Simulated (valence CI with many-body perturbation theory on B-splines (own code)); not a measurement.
Lr²⁹⁺: E2, M1 decay

Level of theory: relativistic CI+MBPT: six valence electrons over a frozen Dirac-Fock core [Xe] 4f14, a basis of 7 s, 7 p, 8 d, 6 f, 4 g, 1 h functions for each j, with the one-electron correlation potential Σ1, the two-electron term Σ2, the three-electron term Σ3, Breit, model QED; selected CI, second order for the rest, scaled by the run's own slope (own B-spline code, finite nucleus).

The last digits are not significant, and no measured levels were compared; by estimate large intervals hold to a few tenths of a per cent, small ones and those within an open d or f shell to about a per cent. Not all symmetries were solved, so the list stops early. Among the levels kept, up to 510 cm⁻¹ of a level comes from second order outside the variational space, and about a tenth of that is noise between levels of different J, which matters for small intervals. Only levels of the ground parity were solved; by the run's estimate the other parity begins above the list, which can be wrong where configurations are misplaced.

Lines 1 to 8 of 8 in falling wavelength, among levels below 186210 cm⁻¹, chosen from the decays that carry over 1 % of a level's rate. Wavelengths and rates use the calculated energies. Electric multipoles are in the length gauge, E1 and E2 with the static RPA response of the core. Weak lines are less certain than strong ones. Lines between different terms over intervals too small for the method are left out, as are lines whose strength nearly cancels. The highest levels of a list are the least certain.

Levels are named by their leading jj configuration (3d3/2^4 stands for four electrons in 3d with j = 3/2), which in mixed levels can hold well under half, so a name can repeat and another be missing.

```json
{"λ vac (nm)": "635.8", "Upper": "(5d3/2^4 5d5/2^2) J=2", "Lower": "(5d3/2^4 5d5/2^2) J=4", "Type": "E2", "A (s⁻¹)": "3.26e-03", "Branch %": "100.0"}
{"λ vac (nm)": "251.1", "Upper": "(5d3/2^4 5d5/2^2) J=0", "Lower": "(5d3/2^4 5d5/2^2) J=2", "Type": "E2", "A (s⁻¹)": "1.28e+00", "Branch %": "100.0"}
{"λ vac (nm)": "85.81", "Upper": "(5d3/2^3 5d5/2^3) J=1", "Lower": "(5d3/2^4 5d5/2^2) J=0", "Type": "M1", "A (s⁻¹)": "1.38e+04", "Branch %": "11.1"}
{"λ vac (nm)": "68.46", "Upper": "(5d3/2^3 5d5/2^3) J=3", "Lower": "(5d3/2^4 5d5/2^2) J=2", "Type": "M1", "A (s⁻¹)": "2.87e+04", "Branch %": "26.4"}
{"λ vac (nm)": "63.95", "Upper": "(5d3/2^3 5d5/2^3) J=1", "Lower": "(5d3/2^4 5d5/2^2) J=2", "Type": "M1", "A (s⁻¹)": "1.10e+05", "Branch %": "88.9"}
{"λ vac (nm)": "61.81", "Upper": "(5d3/2^3 5d5/2^3) J=3", "Lower": "(5d3/2^4 5d5/2^2) J=4", "Type": "M1", "A (s⁻¹)": "8.00e+04", "Branch %": "73.5"}
{"λ vac (nm)": "60.50", "Upper": "(5d3/2^3 5d5/2^3) J=4", "Lower": "(5d3/2^4 5d5/2^2) J=4", "Type": "M1", "A (s⁻¹)": "9.89e+04", "Branch %": "100.0"}
{"λ vac (nm)": "54.33", "Upper": "(5d3/2^3 5d5/2^3) J=5", "Lower": "(5d3/2^4 5d5/2^2) J=4", "Type": "M1", "A (s⁻¹)": "2.24e+04", "Branch %": "98.9"}
```

Timing: the run behind this took 44 min of wall time on one thread of Intel Xeon at 2.3 GHz. The host was shared with other jobs, which can slow a run.
